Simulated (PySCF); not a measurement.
This PySCF input asks for the NMR shieldings of `InChI=1S/C6H11BFN/c8-5-1-2-6-3-4-7(6)9/h6-7H,3-5H2,9H3/t6-,7+/m0/s1`; the geometry comes from GFN2-xTB.

```python
import basis_set_exchange as bse
import numpy as np
from pyscf import gto, dft
from pyscf.prop import nmr

atoms = """
N    -0.911828    1.436825   -0.083021
B    -1.461500    0.049565   -0.747437
C    -2.164685   -0.869462    0.398405
C    -0.865762   -1.683485    0.533215
C    -0.211585   -1.050844   -0.718226
C     1.081128   -0.490685   -0.505755
C     2.067137    0.153844   -0.243528
C     3.232046    0.962895    0.037769
F     2.844867    2.275960    0.310551
H    -1.258937    1.522021    0.867568
H     0.112403    1.368919   -0.058779
H    -1.187431    2.251076   -0.620660
H    -1.998170    0.304063   -1.771520
H    -2.988135   -1.491085    0.051084
H    -2.489689   -0.407876    1.334254
H    -0.312219   -1.443338    1.442519
H    -0.982886   -2.766016    0.481142
H    -0.190667   -1.739787   -1.561849
H     3.772354    0.613806    0.925877
H     3.908412    1.014284   -0.823283
"""
names = dict.fromkeys(["N", "B", "C", "F", "H"], "pcSseg-1")
basis = {el: gto.basis.parse(bse.get_basis(n, elements=[el], fmt="nwchem")) for el, n in names.items()}
mol = gto.M(atom=atoms, basis=basis, charge=0, verbose=0)
mf = dft.RKS(mol, xc="PBE0")
mf.grids.level = 2
mf.grids.alignment = dft.numint.BLKSIZE   # the property module wants whole blocks of grid points
mf.conv_tol = 1e-9
mf.kernel()

calc = nmr.RKS(mf)   # GIAO
C = mf.mo_coeff
Co = C[:, mf.mo_occ > 0]
resp = mf.gen_response(singlet=True, hermi=2)
def vind(x):   # induced exchange potential for any number of trial vectors
    d = np.einsum("pi,xij,qj->xpq", C, 2 * x.reshape(-1, C.shape[1], Co.shape[1]), Co, optimize=True)
    return np.einsum("xpq,pi,qj->xij", resp(d - d.transpose(0, 2, 1)), C, Co, optimize=True).ravel()
mo1, _ = nmr.rhf.solve_mo1(calc, with_cphf=vind)
sigma = calc.kernel(mo1)
for i, s in enumerate(sigma):   # ppm
    w = np.linalg.eigvalsh((s + s.T) / 2)
    print("%2d %-2s iso %8.1f  s11 %8.1f  s22 %8.1f  s33 %8.1f" % (i, mol.atom_pure_symbol(i), w.mean(), *w))
```

Problem. What does it print?

Solution. 
```
 0 N  iso    218.2  s11    201.1  s22    221.7  s33    231.8
 1 B  iso    117.6  s11    110.6  s22    120.9  s33    121.3
 2 C  iso    173.9  s11    158.9  s22    177.1  s33    185.7
 3 C  iso    156.4  s11    139.9  s22    149.6  s33    179.7
 4 C  iso    172.9  s11    155.7  s22    171.2  s33    191.7
 5 C  iso     73.5  s11    -13.0  s22     -6.4  s33    239.9
 6 C  iso    102.1  s11     19.4  s22     35.0  s33    251.8
 7 C  iso    110.5  s11     77.7  s22     86.3  s33    167.4
 8 F  iso    401.7  s11    322.0  s22    412.2  s33    470.7
 9 H  iso     29.2  s11     23.4  s22     26.1  s33     38.2
10 H  iso     25.9  s11     17.6  s22     21.6  s33     38.5
11 H  iso     28.4  s11     21.6  s22     24.1  s33     39.5
12 H  iso     29.1  s11     25.5  s22     29.2  s33     32.5
13 H  iso     30.5  s11     26.6  s22     28.5  s33     36.5
14 H  iso     31.8  s11     28.1  s22     29.4  s33     37.8
15 H  iso     29.9  s11     26.5  s22     29.2  s33     34.0
16 H  iso     29.1  s11     24.7  s22     27.2  s33     35.5
17 H  iso     29.6  s11     24.4  s22     29.0  s33     35.5
18 H  iso     26.2  s11     21.3  s22     26.4  s33     30.7
19 H  iso     26.2  s11     21.3  s22     26.3  s33     31.0
```

These numbers come from an equivalent density-fitted implementation of the same equations, which agrees with the script to about 0.01 ppm for H and up to a few tenths of a ppm for heavy atoms, so last digits may differ.

Size and cost of the density-fitted run: 208 basis functions, 60 s wall time on 1 thread of an Arm Neoverse V1, shared host; peak memory 0.93 GiB.
